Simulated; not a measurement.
Consider the substitution at a C–Si bond: `OC(F)[SiH2]S` + HCl → `OC(F)Cl` + `[SiH3]S`.

Isolated molecules relaxed with PBE0-D4/def2-TZVP; ΔE leaves out vibrations. CBS: MP2 limit from def2 TZ/QZ plus the TZ coupled-cluster correction, frozen cores. This one scheme is used for every species. Functionals use def2-TZVPP. Each species was taken in one conformer, which may not be the lowest.

| level | ΔE (kcal/mol) |
| --- | --- |
| ωB97M-V | 6.2 |
| CCSD(T)/def2-TZVPP | 6.3 |

Question: What does CCSD(T)/CBS give? (Estimate.)

Answer: Computed: +6.7 kcal/mol. The listed levels differ from it by -0.5, -0.4 kcal/mol.

Largest T1 diagnostic among the species: 0.012.

The D4 term adds +1.8 kcal/mol with B3LYP and +1.0 kcal/mol with PBE0; it sums over pairs of atoms, weighted by their polarisabilities, and B3LYP, whose exchange is more repulsive, gets the larger term. In def2-TZVPP, CCSD(T) changes the Hartree–Fock value by +4.4 kcal/mol (the triples alone add +0.2 kcal/mol) and MP2 changes it by +4.4 kcal/mol.

B3LYP here is the variant with VWN-RPA as its local correlation; programs differ in this.

CCSD(T)/CBS has its own doubt, a few kJ/mol and more with outer-core shells, so smaller differences from it don't rank the levels.

Wall times of runs on species here (2 to 10 atoms): PBE0-D4/def2-TZVPP single point (4 runs), 0.2 to 2.5 s each on 2 to 4 threads; PBE0-D4/def2-TZVP vibrational analysis (3 runs), 1.5 to 47 s each on 2 threads. The processor was Arm Neoverse V2 (where recorded). Some hosts were shared with other jobs. The program was a development build.
